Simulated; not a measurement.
C$_{4}$H$_{9}$, doublet, at a GFN2-xTB geometry. Base run: the program with HF/3-21G.

Input for the program:
Input:
```yaml
crystal:
  periodic: [false, false, false]
  atoms:
    - {symbol: C, position_ang: [0.00343895, 0.02707874, 0.36145372]}
    - {symbol: H, position_ang: [0.01593184, -0.10399431, 1.46074042]}
    - {symbol: C, position_ang: [0.00475813, 1.46920007, 0.05225443]}
    - {symbol: H, position_ang: [-0.91648563, 2.00955334, -0.04081729]}
    - {symbol: H, position_ang: [0.92724045, 2.01071965, -0.02101528]}
    - {symbol: C, position_ang: [1.25810793, -0.66327342, -0.18430821]}
    - {symbol: H, position_ang: [1.28125383, -0.59348488, -1.26953638]}
    - {symbol: H, position_ang: [2.15523034, -0.19293024, 0.21094343]}
    - {symbol: H, position_ang: [1.26733551, -1.71452144, 0.09490627]}
    - {symbol: C, position_ang: [-1.26527340, -0.65633136, -0.15779662]}
    - {symbol: H, position_ang: [-1.31206581, -0.58413275, -1.24212382]}
    - {symbol: H, position_ang: [-1.27317201, -1.70816785, 0.11918081]}
    - {symbol: H, position_ang: [-2.15145821, -0.18308581, 0.25810204]}
basis:
  gaussian:
    orbitals: 3-21G.json
hamiltonian:
  xc: hf
magnetization: {spin_polarized: true, initial_magnetization: 1}
```
The basis file holds 3-21G in the JSON format of the Basis Set Exchange.

The bond that is stretched is that between atoms 8 and 6. A test that says stable can miss a lower solution.

Variants of this job, named by their change:

```json
[
 {"change": "base", "ΔE vs base (eV)": "0.00", "<S^2>": "0.763", "stability test says": "minimum"},
 {"change": "spin_polarized = on; lower_state_search = off", "ΔE vs base (eV)": "0.00", "<S^2>": "0.763", "stability test says": "undecided (no full test)"},
 {"change": "spin_polarized = on; lower_state_search = standard", "ΔE vs base (eV)": "0.00", "<S^2>": "0.763", "stability test says": "minimum"},
 {"change": "bond × 1.25", "ΔE vs base (eV)": "0.83", "<S^2>": "0.763", "stability test says": "minimum"},
 {"change": "spin_polarized = on; lower_state_search = off; bond × 1.25", "ΔE vs base (eV)": "0.83", "<S^2>": "0.763", "stability test says": "undecided (no full test)"},
 {"change": "spin_polarized = on; lower_state_search = standard; bond × 1.25", "ΔE vs base (eV)": "0.83", "<S^2>": "0.763", "stability test says": "minimum"},
 {"change": "bond × 1.5", "ΔE vs base (eV)": "2.22", "<S^2>": "0.769", "stability test says": "minimum"},
 {"change": "spin_polarized = on; lower_state_search = off; bond × 1.5", "ΔE vs base (eV)": "2.22", "<S^2>": "0.769", "stability test says": "undecided (no full test)"},
 {"change": "spin_polarized = on; lower_state_search = standard; bond × 1.5", "ΔE vs base (eV)": "2.22", "<S^2>": "0.769", "stability test says": "minimum"},
 {"change": "bond × 1.8", "ΔE vs base (eV)": "3.32", "<S^2>": "1.369", "stability test says": "minimum"},
 {"change": "spin_polarized = on; lower_state_search = off; bond × 1.8", "ΔE vs base (eV)": "3.32", "<S^2>": "1.369", "stability test says": "undecided (no full test)"},
 {"change": "spin_polarized = on; lower_state_search = standard; bond × 1.8", "ΔE vs base (eV)": "3.32", "<S^2>": "1.369", "stability test says": "minimum"},
 {"change": "bond × 2.2", "ΔE vs base (eV)": "3.76", "<S^2>": "1.661", "stability test says": "minimum"},
 {"change": "spin_polarized = on; lower_state_search = off; bond × 2.2", "ΔE vs base (eV)": "3.76", "<S^2>": "1.661", "stability test says": "undecided (no full test)"},
 {"change": "spin_polarized = on; lower_state_search = standard; bond × 2.2", "ΔE vs base (eV)": "3.76", "<S^2>": "1.661", "stability test says": "minimum"},
 {"change": "bond × 3.0", "ΔE vs base (eV)": "3.90", "<S^2>": "1.767", "stability test says": "minimum"},
 {"change": "spin_polarized = on; lower_state_search = off; bond × 3.0", "ΔE vs base (eV)": "3.98", "<S^2>": "1.769", "stability test says": "undecided (no full test)"},
 {"change": "spin_polarized = on; lower_state_search = standard; bond × 3.0", "ΔE vs base (eV)": "3.90", "<S^2>": "1.767", "stability test says": "minimum"}
]
```

On stretching, the SCF can end on different states; <S^2> shows the spin contamination of each.
